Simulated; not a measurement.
A single point on CH7BN2S (`NBC(N)S`).

```yaml
crystal:
  periodic: [false, false, false]
  atoms:
    - {symbol: N, position_ang: [-1.869561, 0.442427, -0.102857]}
    - {symbol: B, position_ang: [-0.716496, -0.219010, -0.515945]}
    - {symbol: C, position_ang: [0.630740, -0.076401, 0.284552]}
    - {symbol: N, position_ang: [1.464593, -1.245018, 0.244536]}
    - {symbol: S, position_ang: [1.508018, 1.209858, -0.725958]}
    - {symbol: H, position_ang: [-2.721625, 0.434062, -0.635288]}
    - {symbol: H, position_ang: [-1.919300, 1.009944, 0.726577]}
    - {symbol: H, position_ang: [-0.748147, -0.899473, -1.500273]}
    - {symbol: H, position_ang: [0.504207, 0.352740, 1.287257]}
    - {symbol: H, position_ang: [0.936087, -2.100896, 0.320158]}
    - {symbol: H, position_ang: [2.202685, -1.230031, 0.933631]}
    - {symbol: H, position_ang: [0.805798, 2.266799, -0.282388]}
basis:
  gaussian: {orbitals: def2-QZVPP}
correlation: {method: mp2}
```

```sh
$ dft run in.yaml --threads 4 --pin off --events-out ev --progress --plain
```

It prints (some lines left out):

```
Functional definition: HF
3034 factors; integrals over basis functions are off by at most 7.7e-4 eV
mean field evaluation 1: about -15592.2254 eV, gradient 4.6e1 eV
mean field evaluation 2: about -15592.3695 eV, gradient 4.6e1 eV
mean field evaluation 4: about -15597.3424 eV, gradient 4.2e0 eV
mean field evaluation 8: about -15597.4187 eV, gradient 3.2e-1 eV
mean field -15597.41931168 eV, -573.1945873938 hartree, gradient 5.3e-6 eV, S^2 0.000000; 0 other end points of the search recorded, 0 dependent functions left out
9 core orbitals not correlated: weight in the atoms' cores, before any rotation towards them, 1.000 or more for the frozen orbitals, at most 0.000 for the correlated occupied ones
reference -15597.41931168 eV, -573.1945873938 hartree; 15, 15 occupied and 484, 484 virtual orbitals, 3034 factors
second order -25.71374807 eV of doubles, -0.00000000 eV of singles
Total energy: -15623.13305976 eV, -574.1395502062 hartree
```

Run time 23 s (4 threads of a server CPU on a shared host); peak host memory 3.5 GiB.
